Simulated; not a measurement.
Results of a calculation; reference values are marked as such.
Lv, configuration [Rn] 5f14 6d10 7s2 7p2 7d2 (a chosen configuration; the ground configuration is not known).

Level of theory: Dirac Kohn-Sham, PBE, spin-unpolarised, spherical densities, point nucleus; open shells fill j = l - 1/2 first (a radial shooting solver on a logarithmic mesh with Libxc functionals).

Energy parts (eV):
| part | energy |
|---|---|
| total | -1429011.49 |
| kinetic | 2220516.20 |
| electron-nucleus | -4127987.92 |
| Hartree | 499210.48 |
| exchange-correlation | -20750.25 |

Orbitals (lengths in bohr, moments of r in powers of bohr; r(90%) holds 90 % of the orbital's charge):
| orbital | occ. | eigenvalue (eV) | <1/r> | <r^2> | r(90%) | small-component weight |
|---|---|---|---|---|---|---|
| 1s1/2 | 2 | -213589.3 | 215.8 | 0.0001205 | 0.0174 | 2.31e-01 |
| 2s1/2 | 2 | -44247.39 | 58.53 | 0.001705 | 0.0604 | 5.75e-02 |
| 2p1/2 | 2 | -42842.95 | 57.90 | 0.001087 | 0.0507 | 5.76e-02 |
| 2p3/2 | 4 | -29392.41 | 29.99 | 0.002243 | 0.0699 | 4.19e-02 |
| 3s1/2 | 2 | -11951.71 | 19.97 | 0.01145 | 0.148 | 2.02e-02 |
| 3p1/2 | 2 | -11344.94 | 19.71 | 0.01001 | 0.141 | 2.01e-02 |
| 3p3/2 | 4 | -8066.841 | 12.28 | 0.01604 | 0.176 | 1.54e-02 |
| 3d3/2 | 4 | -7257.749 | 12.18 | 0.01168 | 0.155 | 1.53e-02 |
| 3d5/2 | 6 | -6731.860 | 11.21 | 0.01318 | 0.164 | 1.44e-02 |
| 4s1/2 | 2 | -3485.651 | 8.351 | 0.05162 | 0.306 | 7.92e-03 |
| 4p1/2 | 2 | -3201.635 | 8.175 | 0.05016 | 0.305 | 7.79e-03 |
| 4p3/2 | 4 | -2256.162 | 5.669 | 0.07415 | 0.368 | 5.99e-03 |
| 4d3/2 | 4 | -1859.272 | 5.502 | 0.06991 | 0.364 | 5.75e-03 |
| 4d5/2 | 6 | -1714.958 | 5.152 | 0.07651 | 0.380 | 5.40e-03 |
| 4f5/2 | 6 | -1195.645 | 4.944 | 0.06467 | 0.360 | 5.04e-03 |
| 4f7/2 | 8 | -1152.691 | 4.814 | 0.06754 | 0.367 | 4.90e-03 |
| 5s1/2 | 2 | -947.3130 | 3.831 | 0.1974 | 0.591 | 3.06e-03 |
| 5p1/2 | 2 | -821.4489 | 3.693 | 0.2047 | 0.605 | 2.93e-03 |
| 5p3/2 | 4 | -543.7182 | 2.728 | 0.2975 | 0.728 | 2.19e-03 |
| 5d3/2 | 4 | -373.6448 | 2.530 | 0.3301 | 0.776 | 1.95e-03 |
| 5d5/2 | 6 | -335.9186 | 2.386 | 0.3611 | 0.812 | 1.81e-03 |
| 6s1/2 | 2 | -196.6632 | 1.729 | 0.7828 | 1.18 | 9.74e-04 |
| 6p1/2 | 2 | -149.7499 | 1.605 | 0.8831 | 1.26 | 8.67e-04 |
| 5f5/2 | 6 | -132.9000 | 2.043 | 0.4660 | 0.948 | 1.38e-03 |
| 5f7/2 | 8 | -124.3894 | 1.990 | 0.4880 | 0.970 | 1.33e-03 |
| 6p3/2 | 4 | -86.3332 | 1.195 | 1.375 | 1.57 | 5.71e-04 |
| 6d3/2 | 4 | -34.0435 | 0.9588 | 2.101 | 1.99 | 3.77e-04 |
| 6d5/2 | 6 | -28.4872 | 0.8920 | 2.396 | 2.13 | 3.31e-04 |
| 7s1/2 | 2 | -26.4513 | 0.6818 | 4.152 | 2.75 | 1.92e-04 |
| 7p1/2 | 2 | -15.1505 | 0.5740 | 5.754 | 3.28 | 1.37e-04 |
| 7p3/2 | 0 | -7.7094 | 0.4082 | 10.80 | 4.56 | 7.07e-05 |
| 7d3/2 | 2 | -1.1713 | 0.1925 | 47.84 | 9.85 | 1.25e-05 |
| 7d5/2 | 0 | -1.0486 | 0.1799 | 53.63 | 10.4 | 1.08e-05 |

The highest occupied level is 7d3/2 at -1.171 eV. The configuration is held as typed, so some empty levels lie below it. Summed over all electrons, <r^2> = 161.7 bohr^2, which gives a Langevin (diamagnetic) susceptibility term of -128 x 10^-6 cm^3/mol. The density falls to 0.001 e/bohr^3 at r = 5.29 bohr.

Time and hardware: the run behind this took 0.26 s of wall time on one thread (processor not recorded).
